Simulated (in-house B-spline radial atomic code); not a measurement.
**Excitations of the radium ion Ra²⁺ by several methods**

Full response, energies in eV; labels give the largest channel, * marks a mixed state, a dash one above the method's threshold, and an imaginary frequency an unstable closed-shell reference. Computed with an all-electron radial atomic-structure program (B-spline basis): linear response of the closed shell [Xe] 4f14 5d10 6s2 6p6 with each method's own kernel (bare exchange for TDHF, static screening on G0W0 levels for BSE, the adiabatic kernel for functionals); scalar-relativistic (spin-free one-electron X2C), finite nucleus, no spin-orbit coupling, no double excitations, S, P, D and F terms only; shells from n = 4 respond. Only terms of natural parity with L up to 3 were computed.

Spin-orbit coupling is strong here, so these LS terms don't match observed levels.

```json
{"method": "TDHF", "6p → 7s 1P": "17.551", "6p → 6d 3F": "16.593", "6p → 6d 1F": "17.981", "α (bohr³)": "13.35"}
{"method": "BSE on G0W0@HF", "6p → 7s 1P": "?", "6p → 6d 3F": "?", "6p → 6d 1F": "?", "α (bohr³)": "?"}
{"method": "LDA VWN5", "6p → 7s 1P": "16.440", "6p → 6d 3F": "16.662", "6p → 6d 1F": "17.381", "α (bohr³)": "13.61"}
{"method": "PBE", "6p → 7s 1P": "16.298", "6p → 6d 3F": "16.258", "6p → 6d 1F": "17.188", "α (bohr³)": "13.75"}
{"method": "PBE0", "6p → 7s 1P": "16.830", "6p → 6d 3F": "16.524", "6p → 6d 1F": "17.526", "α (bohr³)": "13.55"}
{"method": "B3LYP (VWN-RPA)", "6p → 7s 1P": "16.432", "6p → 6d 3F": "16.433", "6p → 6d 1F": "17.343", "α (bohr³)": "13.62"}
{"method": "CAM-B3LYP", "6p → 7s 1P": "?", "6p → 6d 3F": "?", "6p → 6d 1F": "?", "α (bohr³)": "?"}
{"method": "LC-wPBE", "6p → 7s 1P": "17.046", "6p → 6d 3F": "16.562", "6p → 6d 1F": "17.612", "α (bohr³)": "13.47"}
{"method": "wB97X", "6p → 7s 1P": "16.905", "6p → 6d 3F": "16.776", "6p → 6d 1F": "17.474", "α (bohr³)": "13.67"}
{"method": "HSE06", "6p → 7s 1P": "16.784", "6p → 6d 3F": "16.473", "6p → 6d 1F": "17.475", "α (bohr³)": "13.61"}
{"method": "BHandHLYP", "6p → 7s 1P": "16.892", "6p → 6d 3F": "16.633", "6p → 6d 1F": "17.656", "α (bohr³)": "13.45"}
{"method": "BLYP", "6p → 7s 1P": "15.965", "6p → 6d 3F": "16.145", "6p → 6d 1F": "17.036", "α (bohr³)": "13.81"}
{"method": "PBEsol", "6p → 7s 1P": "16.446", "6p → 6d 3F": "16.402", "6p → 6d 1F": "17.310", "α (bohr³)": "13.68"}
{"method": "BP86", "6p → 7s 1P": "16.522", "6p → 6d 3F": "16.341", "6p → 6d 1F": "17.271", "α (bohr³)": "13.72"}
{"method": "LDA exchange-only", "6p → 7s 1P": "15.831", "6p → 6d 3F": "16.031", "6p → 6d 1F": "17.034", "α (bohr³)": "13.96"}
{"method": "B97-1", "6p → 7s 1P": "16.726", "6p → 6d 3F": "16.725", "6p → 6d 1F": "17.444", "α (bohr³)": "13.6"}
{"method": "RPBE", "6p → 7s 1P": "16.198", "6p → 6d 3F": "16.169", "6p → 6d 1F": "17.114", "α (bohr³)": "13.78"}
{"method": "OLYP", "6p → 7s 1P": "16.034", "6p → 6d 3F": "16.189", "6p → 6d 1F": "17.124", "α (bohr³)": "13.61"}
```

**Question.** What does BSE on G0W0@HF give?

**Answer.** 6p → 7s 1P: 17.913; 6p → 6d 3F: 17.417; 6p → 6d 1F: 18.490; α: 12.73 (eV, bohr³).

**Question.** What does CAM-B3LYP give?

**Answer.** 6p → 7s 1P: 16.514; 6p → 6d 3F: 16.518; 6p → 6d 1F: 17.443; α: 13.54 (eV, bohr³).

Time and hardware: 17 timed runs behind this took 3.2 to 11 s of wall time each (median 4.6 s), on one thread of Intel Xeon Platinum 8559C (Emerald Rapids). The hosts were shared, so the times are rough.
